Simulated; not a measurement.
One group Y is varied and pulled off as a radical: Y-Bi(OH)2. Isolated molecules, 0 K electronic values unless said otherwise. Each species was relaxed from one start; no search for lower structures was made at this level. In the def2 sets, heavy atoms carry core potentials. Strings in code marks are SMILES.

The adiabatic ionisation energy (no zero-point term) from two functionals at the same geometries (PBE0-D3(BJ)/def2-SVP), both: PBE-D3(BJ)/def2-TZVP and B3LYP-D3(BJ)/def2-TZVP. B3LYP has the VWN-RPA correlation part, as in Gaussian.

```csv
species,PBE-D3(BJ)/def2-TZVP (eV)
"Y = methyl (`[Bi]([OH])([CH3])[OH]` (O–Bi–O–H torsion 65°, O–Bi–O–H torsion -65°))",8.54
Y = n-butyl (`CCC[CH2][Bi]([OH])[OH]`),7.92
Y = vinyl,8.56
Y = allyl,7.63
Y = phenyl (`[OH][Bi]([OH])[c]1ccccc1`),8.22
"Y = 2,2,2-trifluoroethyl",8.90
Y = but-3-enyl (`C=CC[CH2][Bi]([OH])[OH]`),7.72
```

Task: What does B3LYP-D3(BJ)/def2-TZVP give for each?

Result: 
- Y = methyl (`[Bi]([OH])([CH3])[OH]` (O–Bi–O–H torsion 65°, O–Bi–O–H torsion -65°)): 8.73
- Y = n-butyl (`CCC[CH2][Bi]([OH])[OH]`): 8.11
- Y = vinyl: 8.77
- Y = allyl: 7.74
- Y = phenyl (`[OH][Bi]([OH])[c]1ccccc1`): 8.47
- Y = 2,2,2-trifluoroethyl: 9.14
- Y = but-3-enyl (`C=CC[CH2][Bi]([OH])[OH]`): 7.95
Over these rows, drawn at random from the members with no instability flagged (it was tested for open shells, ions and some series alone), PBE minus B3LYP-D3(BJ): mean -0.20 eV, from -0.24 eV to -0.11 eV.
